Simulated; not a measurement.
Reactions of `CCCCCCC`.

Isolated molecules relaxed with PBE0-D4/def2-TZVP; ΔE leaves out vibrations. CCSD(T)/CBS adds triple-zeta CCSD(T) − MP2 to the extrapolated MP2 energy (def2 sets, frozen cores). This one scheme is used for every species. Functionals use def2-TZVPP. Elements past krypton have def2 core potentials. For Ge, Sn outer-core shells are correlated without core-valence functions, which leaves a few kJ/mol of doubt a bond. Scalar relativity is left out up to krypton. Each species was taken in one conformer, which may not be the lowest.

```json
{"reaction": "`CCCCCCC` + `[NH2][SnH3]` → `CC[NH][SnH3]` + `CCCCC`", "HF/CBS(def2) (kcal/mol)": "7.7", "PBE-D4 (kcal/mol)": "7.5", "ωB97X-V (kcal/mol)": "8.0", "ωB97M-V (kcal/mol)": "8.4", "CCSD(T)/CBS(def2) (kcal/mol)": "8.2"}
{"reaction": "`CCCCCCC` + `CCCC` → `CCCCCCCC` + propane", "HF/CBS(def2) (kcal/mol)": "1.2", "PBE-D4 (kcal/mol)": "0.3", "ωB97X-V (kcal/mol)": "0.3", "ωB97M-V (kcal/mol)": "0.2", "CCSD(T)/CBS(def2) (kcal/mol)": "0.3"}
{"reaction": "`CCCCCCC` + `CCCC#N` → `CCCCCCCCCC#N` + CH₄", "HF/CBS(def2) (kcal/mol)": "9.1", "PBE-D4 (kcal/mol)": "2.3", "ωB97X-V (kcal/mol)": "2.1", "ωB97M-V (kcal/mol)": "1.7", "CCSD(T)/CBS(def2) (kcal/mol)": "2.0"}
{"reaction": "`CCCCCCC` + `[OH][Ge][F]` → `C[O][Ge][F]` + `CCCCCC`", "HF/CBS(def2) (kcal/mol)": "13.3", "PBE-D4 (kcal/mol)": "12.7", "ωB97X-V (kcal/mol)": "12.9", "ωB97M-V (kcal/mol)": "13.5", "CCSD(T)/CBS(def2) (kcal/mol)": "14.0"}
{"reaction": "`CCCCCCC` + ethylene → `C=CCCCCCC` + CH₄", "HF/CBS(def2) (kcal/mol)": "-2.4", "PBE-D4 (kcal/mol)": "-5.1", "ωB97X-V (kcal/mol)": "-4.3", "ωB97M-V (kcal/mol)": "-4.4", "CCSD(T)/CBS(def2) (kcal/mol)": "-4.2"}
{"reaction": "`CCCCCCC` + HCl → `CCCCl` + `CCCC`", "HF/CBS(def2) (kcal/mol)": "1.1", "PBE-D4 (kcal/mol)": "1.9", "ωB97X-V (kcal/mol)": "2.7", "ωB97M-V (kcal/mol)": "2.9", "CCSD(T)/CBS(def2) (kcal/mol)": "3.6"}
{"reaction": "`CCCCCCC` + `CCS` → `CCCCCCCS` + ethane", "HF/CBS(def2) (kcal/mol)": "2.2", "PBE-D4 (kcal/mol)": "0.4", "ωB97X-V (kcal/mol)": "0.5", "ωB97M-V (kcal/mol)": "0.4", "CCSD(T)/CBS(def2) (kcal/mol)": "0.5"}
{"reaction": "`CCCCCCC` + ethanol → `CCCOCC` + `CCCC`", "HF/CBS(def2) (kcal/mol)": "4.4", "PBE-D4 (kcal/mol)": "6.0", "ωB97X-V (kcal/mol)": "5.8", "ωB97M-V (kcal/mol)": "6.4", "CCSD(T)/CBS(def2) (kcal/mol)": "7.3"}
{"reaction": "`CCCCCCC` + `BO` → `BOCCC` + `CCCC`", "HF/CBS(def2) (kcal/mol)": "4.9", "PBE-D4 (kcal/mol)": "7.1", "ωB97X-V (kcal/mol)": "7.2", "ωB97M-V (kcal/mol)": "7.7", "CCSD(T)/CBS(def2) (kcal/mol)": "8.6"}
```

Largest T1 diagnostic: 0.015, for `C[O][Ge][F]`.

Wall times of runs on species here (2 to 30 atoms): PBE-D4/def2-TZVPP single point (24 runs), 0.25 to 17 s each on 2 to 6 threads, plus one NVIDIA H100 GPU for 8 of the runs; B97M-V/def2-TZVPP single point (20 runs), 0.7 to 14 s each on 2 to 6 threads, plus one NVIDIA H100 GPU for 5 of the runs; PBE0-D4/def2-TZVP relaxation (24 runs), 0.65 to 43 s each on 2 to 6 threads, plus one NVIDIA H100 GPU for 8 of the runs; PBE0-D4/def2-TZVP vibrational analysis (15 runs), 1.5 s to 3.5 min each on 2 to 4 threads. They ran on various AMD EPYC, Arm Neoverse and Intel Xeon processors (where recorded). Some hosts and some GPUs were shared with other jobs. The program was a development build.
